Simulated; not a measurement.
Nudged elastic band run: BClH6OSi

input.yaml

```yaml
crystal:
  periodic: [false, false, false]
  atoms:
    - { symbol: B, position_ang: [-0.096649, -0.883161, 0.000267] }
    - { symbol: O, position_ang: [-0.18951, -1.419282, 1.230174] }
    - { symbol: H, position_ang: [-1.080642, -1.324995, 1.589565] }
    - { symbol: Cl, position_ang: [1.460035, -0.958896, -0.811614] }
    - { symbol: H, position_ang: [-1.015692, -0.364873, -0.562866] }
    - { symbol: Si, position_ang: [0.618329, 3.088715, 1.176145] }
    - { symbol: H, position_ang: [1.982315, 3.326663, 1.719431] }
    - { symbol: H, position_ang: [0.658818, 3.092273, -0.310222] }
    - { symbol: H, position_ang: [-0.301635, 4.15875, 1.651844] }
    - { symbol: H, position_ang: [0.118432, 1.769206, 1.655077] }
basis:
  gaussian: { orbitals: "6-31G*" }
hamiltonian:
  xc: pbe0
neb:
  order_check: false
  images: 5
  f_tol: 0.03
  max_iterations: 60
  final_atoms:
    - { symbol: B, position_ang: [0.08838384, 0.43567871, 0.05797802] }
    - { symbol: O, position_ang: [-0.25808794, -0.40260637, 1.48820867] }
    - { symbol: H, position_ang: [-0.86380903, 0.11367471, 2.04789722] }
    - { symbol: Cl, position_ang: [1.58985235, -0.44656203, -0.51388127] }
    - { symbol: H, position_ang: [-0.88494717, 0.20215764, -0.6034991] }
    - { symbol: Si, position_ang: [0.41690273, 2.37453272, 0.58899255] }
    - { symbol: H, position_ang: [1.57759074, 2.50864237, 1.52981349] }
    - { symbol: H, position_ang: [0.67083198, 3.27229066, -0.57393727] }
    - { symbol: H, position_ang: [-0.75922566, 2.93966643, 1.33712993] }
    - { symbol: H, position_ang: [0.57630917, -0.51307485, 1.97909877] }
  initial_path:
    images:
      - { positions_ang: [[-0.096649, -0.883161, 0.000267], [-0.18951, -1.419282, 1.230174], [-1.080642, -1.324995, 1.589565], [1.460035, -0.958896, -0.811614], [-1.015692, -0.364873, -0.562866], [0.618329, 3.088715, 1.176145], [1.982315, 3.326663, 1.719431], [0.658818, 3.092273, -0.310222], [-0.301635, 4.15875, 1.651844], [0.118432, 1.769206, 1.655077]] }
      - { positions_ang: [[-0.06070159, -0.59003002, 0.0009103], [-0.12813882, -0.94512477, 1.40748432], [-1.02605508, -0.97686569, 1.75696083], [1.51691482, -0.63954113, -0.84527512], [-1.01500934, -0.24669901, -0.57606691], [0.57085802, 2.75300108, 1.02005343], [1.84176948, 2.89623588, 1.70759694], [0.73267006, 3.02894539, -0.35012175], [-0.43824545, 3.65987604, 1.54393446], [0.15973891, 1.54460221, 1.67232452]] }
      - { positions_ang: [[-0.02475418, -0.29689904, 0.00155359], [-0.06676764, -0.47096753, 1.58479463], [-0.97146816, -0.62873639, 1.92435665], [1.57379465, -0.32018625, -0.87893624], [-1.01432669, -0.12852501, -0.58926783], [0.52338704, 2.41728717, 0.86396186], [1.70122395, 2.46580877, 1.69576287], [0.80652211, 2.96561779, -0.39002151], [-0.5748559, 3.16100208, 1.43602493], [0.20104581, 1.31999842, 1.68957203]] }
      - { positions_ang: [[0.01119322, -0.00376806, 0.00219689], [-0.00539645, 0.0031897, 1.76210495], [-0.91688124, -0.28060708, 2.09175248], [1.63067447, -0.00083138, -0.91259736], [-1.01364403, -0.01035102, -0.60246874], [0.47591605, 2.08157325, 0.70787029], [1.56067843, 2.03538165, 1.68392881], [0.88037417, 2.90229018, -0.42992126], [-0.71146635, 2.66212812, 1.32811539], [0.24235272, 1.09539463, 1.70681955]] }
      - { positions_ang: [[0.03692343, 0.1427142, 0.0207906], [-0.08962695, -0.13207566, 1.67080619], [-0.8991905, -0.14917981, 2.07713406], [1.61706709, -0.14940826, -0.77969199], [-0.97074508, 0.0604852, -0.60281219], [0.45624494, 2.17922641, 0.66824438], [1.56631587, 2.19313523, 1.63255703], [0.81052677, 3.02562367, -0.4779266], [-0.72738612, 2.75464089, 1.33112024], [0.35367154, 0.55923814, 1.79757929]] }
      - { positions_ang: [[0.06265364, 0.28919646, 0.03938431], [-0.17385744, -0.26734102, 1.57950743], [-0.88149977, -0.01775255, 2.06251564], [1.60345972, -0.29798514, -0.64678663], [-0.92784613, 0.13132142, -0.60315565], [0.43657383, 2.27687957, 0.62861846], [1.5719533, 2.3508888, 1.58118526], [0.74067938, 3.14895717, -0.52593193], [-0.74330589, 2.84715366, 1.33412508], [0.46499035, 0.02308165, 1.88833903]] }
      - { positions_ang: [[0.08838384, 0.43567871, 0.05797802], [-0.25808794, -0.40260637, 1.48820867], [-0.86380903, 0.11367471, 2.04789722], [1.58985235, -0.44656203, -0.51388127], [-0.88494717, 0.20215764, -0.6034991], [0.41690273, 2.37453272, 0.58899255], [1.57759074, 2.50864237, 1.52981349], [0.67083198, 3.27229066, -0.57393727], [-0.75922566, 2.93966643, 1.33712993], [0.57630917, -0.51307485, 1.97909877]] }
```

Run as:

```bash
$ dft run input.yaml --threads 1 --pin off --max-ram 2048MiB --backend cpu --events-out ev --progress --plain --runs-dir out
```

Output, in part (warnings, iteration lines, the closing report on the highest movable image, with atoms numbered from 0):

```
NEB end point (image 0): max|allowed force component| = 2.551e-2 eV/Å (the criterion of neb.relax_end_points is 1.000e-2)
NEB end point (image 6): max|allowed force component| = 2.848e-2 eV/Å (the criterion of neb.relax_end_points is 1.000e-2)
NEB iter   1: max|band force component| = 1.767e1 eV/Å  barrier→ = 5.7147 eV  barrier← = 4.5356 eV  Δτ_max = 0.2000 Å  (173 SCF iters)
NEB iter   2: max|band force component| = 2.765e0 eV/Å  barrier→ = 3.7782 eV  barrier← = 2.5991 eV  Δτ_max = 0.2000 Å  (149 SCF iters)
NEB iter   3: max|band force component| = 2.218e0 eV/Å  barrier→ = 2.9820 eV  barrier← = 1.8028 eV  Δτ_max = 0.2000 Å  (142 SCF iters)
NEB iter   4: max|band force component| = 2.965e0 eV/Å  barrier→ = 2.5708 eV  barrier← = 1.3916 eV  Δτ_max = 0.0998 Å  (143 SCF iters)
NEB iter   5: max|band force component| = 2.688e0 eV/Å  barrier→ = 2.2856 eV  barrier← = 1.1065 eV  Δτ_max = 0.1006 Å  (139 SCF iters)
NEB iter   6: max|band force component| = 1.334e0 eV/Å  barrier→ = 1.8399 eV  barrier← = 0.6608 eV  Δτ_max = 0.1113 Å  (139 SCF iters)
NEB iter   7: max|band force component| = 1.893e0 eV/Å  barrier→ = 1.7684 eV  barrier← = 0.5892 eV  CI = image 3  Δτ_max = 0.1952 Å  (140 SCF iters)
NEB iter   8: max|band force component| = 6.745e-1 eV/Å  barrier→ = 2.3737 eV  barrier← = 1.1945 eV  CI = image 3  Δτ_max = 0.2000 Å  (144 SCF iters)
NEB iter   9: max|band force component| = 3.012e-1 eV/Å  barrier→ = 2.3385 eV  barrier← = 1.1593 eV  CI = image 3  Δτ_max = 0.1481 Å  (140 SCF iters)
NEB iter  10: max|band force component| = 5.125e-1 eV/Å  barrier→ = 2.2969 eV  barrier← = 1.1177 eV  CI = image 3  Δτ_max = 0.0504 Å  (134 SCF iters)
NEB iter  11: max|band force component| = 1.554e-1 eV/Å  barrier→ = 2.2902 eV  barrier← = 1.1111 eV  CI = image 3  Δτ_max = 0.0756 Å  (133 SCF iters)
NEB iter  12: max|band force component| = 1.006e0 eV/Å  barrier→ = 2.2882 eV  barrier← = 1.1091 eV  CI = image 3  Δτ_max = 0.0371 Å  (140 SCF iters)
NEB iter  13: max|band force component| = 3.130e-1 eV/Å  barrier→ = 2.2878 eV  barrier← = 1.1086 eV  CI = image 3  Δτ_max = 0.0742 Å  (130 SCF iters)
NEB iter  14: max|band force component| = 2.602e-1 eV/Å  barrier→ = 2.2876 eV  barrier← = 1.1084 eV  CI = image 3  Δτ_max = 0.0493 Å  (122 SCF iters)
NEB iter  15: max|band force component| = 4.329e-2 eV/Å  barrier→ = 2.2875 eV  barrier← = 1.1083 eV  CI = image 3  Δτ_max = 0.0152 Å  (123 SCF iters)
NEB iter  16: max|band force component| = 3.461e-2 eV/Å  barrier→ = 2.2875 eV  barrier← = 1.1083 eV  CI = image 3  Δτ_max = 0.0324 Å  (114 SCF iters)
NEB iter  17: max|band force component| = 4.241e-2 eV/Å  barrier→ = 2.2874 eV  barrier← = 1.1083 eV  CI = image 3  Δτ_max = 0.0062 Å  (110 SCF iters)
NEB iter  18: max|band force component| = 2.485e-2 eV/Å  barrier→ = 2.2874 eV  barrier← = 1.1083 eV  CI = image 3  Δτ_max = 0.0000 Å  (227 SCF iters)
Total energy: -23209.00946164 eV, -852.9153660837 hartree
Atom 0 at     0.139233     0.223913     0.263607 Å, force     0.000948     0.000612     0.000086 eV/Å
Atom 1 at    -0.125167    -0.515640     1.623495 Å, force     0.001356    -0.000032     0.001392 eV/Å
Atom 2 at    -1.075792    -0.704161     1.678189 Å, force    -0.000467     0.000808    -0.000886 eV/Å
Atom 3 at     1.656359    -0.345497    -0.511966 Å, force    -0.000440     0.000584     0.000202 eV/Å
Atom 4 at    -0.839855     0.282444    -0.425483 Å, force    -0.000311    -0.000298     0.000460 eV/Å
Atom 5 at     0.519823     2.334820     0.781907 Å, force     0.001424     0.000556     0.000994 eV/Å
Atom 6 at     1.833817     2.595586     1.429867 Å, force    -0.000676    -0.000518    -0.000601 eV/Å
Atom 7 at     0.534344     2.823123    -0.621158 Å, force    -0.000163    -0.000068    -0.000744 eV/Å
Atom 8 at    -0.542972     3.082884     1.521585 Å, force     0.000080    -0.000622     0.000185 eV/Å
Atom 9 at     0.054011     0.706928     1.597756 Å, force    -0.001753    -0.001021    -0.001090 eV/Å
Dipole moment:    -0.579954     0.117914     0.360952 e Å
```

It converged. Neighbouring images differ by up to 1.9 eV, so the band resolves the path poorly. A vibrational analysis at the climbing image gives one clearly imaginary mode, 1386i cm⁻¹: a first-order saddle point. The orbitals stay closed-shell, which can raise the energy where a bond breaks towards radicals; this wasn't checked here.

Final band (atoms are numbered from 1 in the order of the input):

```csv
image,path coordinate (Å),energy (kcal/mol),Si6–H10 (Å),B1–Si6 (Å),O2–H10 (Å)
0,0.00,0.0,1.49,4.20,3.23
1,1.00,0.7,1.49,3.59,2.74
2,2.01,9.1,1.49,2.95,2.13
3,3.01,52.7,1.88,2.21,1.24
4,3.84,31.0,2.59,2.04,0.97
5,4.68,28.1,2.96,2.04,0.97
6,5.52,27.2,3.21,2.04,0.97
```

Run time: 4.3 min on 1 thread of Intel(R) Xeon(R) Platinum 8488C (Sapphire Rapids) (shared host), peak memory 0.18 GiB.
